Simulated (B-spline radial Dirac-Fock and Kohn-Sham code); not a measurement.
**What relativity does to the binding energies of U¹⁴⁺**

System: uranium as U¹⁴⁺ in the configuration [Xe] 4f14 5d10.

Both columns are ΔSCF binding energies of the configuration average from a radial finite-basis atomic code: non-relativistic Hartree-Fock with a point nucleus, and Dirac-Fock with a finite nucleus and the Coulomb interaction alone, averaged over the two j levels with weights 2j+1.

```
shell  Hartree-Fock (eV)  Dirac-Fock (eV)  shift (eV)  shift (%)
   1s           101285.5         116574.3   +15288.78     +15.09
   2s            17891.4          22110.3    +4218.94     +23.58
   2p            17290.8          18744.6    +1453.80      +8.41
   3s             4735.8           5822.4    +1086.57     +22.94
   3p             4443.0           4861.0     +418.00      +9.41
   3d             3901.7           3874.5      -27.24      -0.70
   4s             1398.0           1694.7     +296.64     +21.22
   4p             1262.0           1371.7     +109.79      +8.70
   4d             1010.1           1000.9       -9.24      -0.92
   4f              659.6            624.8      -34.86      -5.29
   5s              486.1            561.0      +74.82     +15.39
   5p              430.4            455.7      +25.39      +5.90
   5d              330.1            326.8       -3.23      -0.98
```

Relativity binds 1s, 2s, 2p, 3s, 3p, 4s, 4p, 5s, 5p more strongly, among those listed most of all 2s in relative terms, and 3d, 4d, 4f, 5d more weakly, because the contracted s and p shells screen the nucleus better.

Values without a named source are computed, but for edge energies of neutral atoms, which are taken from tables.
